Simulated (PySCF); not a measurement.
HAl, charge +1, doublet, at a GFN2-xTB geometry (such geometries of metal compounds can be far from the true shape) (a state made from the parent by changing its charge; the spin is typed, not shown lowest); PySCF with B3LYP/def2-TZVP, TDA.

This input is right and runs as meant.

PySCF was given this input:
```python
from pyscf import gto, scf, dft, tdscf

mol = gto.Mole()
mol.atom = '''
    Al   -0.00000000   -0.00000000   -0.11188066
    H     0.00000000    0.00000000    1.45444854
'''
mol.basis = 'def2-tzvp'
mol.charge = 1
mol.spin = 1
mol.verbose = 4
mol.build()

mf = dft.UKS(mol)
mf.xc = 'b3lyp'
mf.kernel()
td = mf.TDA()
td.nstates = 5
td.kernel()
td.analyze()
```

It converges to -242.70256 Eh.

Edit:
```diff
 td.nstates = 5
+td.analyze()
 td.kernel()
-td.analyze()
```

**Question.** What does the program do after this edit?

**Answer.** td.analyze() was called ahead of td.kernel(). The run stops with an error: `TypeError: unsupported operand type(s) for *: 'NoneType' and 'float'`.

Edit:
```diff
 '''
-mol.basis = 'def2-tzvp'
+mol.basis = 'sto-3g'
 mol.charge = 1
```

**Question.** What happens when this is run?

**Answer.** A minimal basis was used for excited states. The run ends without an error and gives excitation energies of 5.40, 5.40, 6.48, 9.32, 9.32 eV, where the correct input gives 3.73, 3.73, 5.21, 7.05, 7.05 eV.

Edit:
```diff
 td = mf.TDA()
-td.nstates = 5
+td.nstate = 5
 td.kernel()
```

**Question.** What does the program do after this edit?

**Answer.** td.nstate is no attribute, so the default of three states ran. The run ends without an error and gives excitation energies of 3.73, 3.73, 5.21 eV, where the correct input gives 3.73, 3.73, 5.21, 7.05, 7.05 eV.

Edit:
```diff
 td.nstates = 5
+td.max_cycle = 1
 td.kernel()
```

**Question.** What does the program do after this edit?

**Answer.** td.max_cycle is too small. The run doesn't converge: `TD-SCF states [0, 1, 2, 3, 4] not converged.`.
